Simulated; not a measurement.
V4+, configuration [Ne] 3s2 3p5.5 3d1 4p0.5 (fractional occupations, a model configuration).

All-electron calculation, scalar-relativistic Kohn-Sham, LDA (Slater exchange, Perdew-Wang correlation), spin-polarised, spherical densities, finite nucleus; open shells are filled with parallel spins first; Fermi nuclear charge, rms radius 3.6002 fm. Program: a radial shooting solver on a logarithmic mesh with Libxc functionals.

Energy parts (Ry):
part                       energy
total                 -1884.59048
kinetic                1901.36942
electron-nucleus      -4405.73997
Hartree                 702.41123
exchange-correlation    -82.63117

Orbitals (lengths in bohr, moments of r in powers of bohr):
orbital  occ.  eigenvalue (Ry)      <r>   <1/r>
1s up       1        -397.9570  0.06657   22.79
1s down     1        -397.9366  0.06657   22.79
2s up       1        -48.89888   0.3090   4.786
2s down     1        -48.83830   0.3088   4.790
2p up       3        -41.67459   0.2744   4.696
2p down     3        -41.61825   0.2742   4.699
3s up       1         -9.46865   0.9157   1.544
3s down     1         -9.31188   0.9176   1.540
3p up       3         -7.50616   0.9566   1.434
3p down   2.5         -7.35246   0.9593   1.429
3d up       1         -4.47586    1.044   1.198
3d down     0         -4.32751    1.050   1.193
4s up       0         -3.07558    2.255  0.6014
4s down     0         -2.96596    2.272  0.5975
4p up     0.5         -2.55581    2.478  0.5446
4p down     0         -2.45236    2.510  0.5380
4d up       0         -1.80157    2.980  0.4506
4d down     0         -1.71680    3.066  0.4379
4f up       0         -1.27911    3.445  0.3331
4f down     0         -1.21273    3.610  0.3185
5p up       0         -1.27520    4.673  0.2969
5p down     0         -1.24398    4.774  0.2902

The highest occupied level is 4p up at -34.774 eV. The configuration is held as typed, so some empty levels lie below it. The electron density at the nucleus is 9887 e/bohr^3 (large components only). Summed over all electrons, <r^2> = 13.39 bohr^2, which gives a Langevin (diamagnetic) susceptibility term of -10.6 x 10^-6 cm^3/mol. Spin moment in Bohr magnetons: 2. The density falls to 0.001 e/bohr^3 at r = 3.28 bohr.

Timing: the calculation behind this took 0.15 s (wall time) on one thread (processor not recorded).
